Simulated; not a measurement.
Input:

Input:
```yaml
crystal:
  periodic: [false, false, false]
  atoms:
    - {symbol: O, position_ang: [1.11698030, -0.58715418, 0.02798463]}
    - {symbol: C, position_ang: [-0.00295244, 0.12577848, -0.02230446]}
    - {symbol: O, position_ang: [-0.05316209, 1.31546117, -0.13870238]}
    - {symbol: O, position_ang: [-1.05904296, -0.67463324, 0.07494055]}
    - {symbol: H, position_ang: [1.88869254, -0.00713066, -0.04310535]}
    - {symbol: H, position_ang: [-1.87682741, -0.15787712, 0.03938084]}
basis:
  gaussian:
    orbitals: def2-TZVP
hamiltonian:
  xc: b3lyp
  dispersion: d3bj
relax: {f_tol: 0.002, max_steps: 150}
```

Q: Which total energy does the run end on?

A: -265.13133 Eh (B3LYP-D3(BJ)/def2-TZVP). The basis has 136 functions.
